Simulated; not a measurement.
Results at the PBE0-D4/def2-TZVP geometry: HOMO energy (PBE/def2-TZVPP) -5.51 eV; size of the dipole moment (B3LYP/def2-TZVPP) 0.68 D; HOMO energy (B3LYP/def2-TZVPP) -6.54 eV.

Each molecule was computed in one conformer, which needn't be the lowest.

Question: Which molecule gave them?
A. `NCSP`
B. `OB([SiH3])C(F)Cl`
C. `FC1(Cl)O[SiH2]1`
D. `F[CH]1[SiH2][InH]1`

Answer: A. The others give `FC1(Cl)O[SiH2]1`: -6.60, 3.31, -7.68; `F[CH]1[SiH2][InH]1`: -5.03, 2.42, -5.83; `OB([SiH3])C(F)Cl`: -6.74, 2.63, -7.89.

B3LYP here is the variant with VWN-RPA as its local correlation; programs differ in this.

Wall-clock times of runs on species here: PBE0-D4/def2-TZVP vibrational analysis (3 runs), 1.9 to 3.3 min each. They ran on 2 threads of Arm Neoverse V1 or Arm Neoverse V2. Shared hosts; development build.
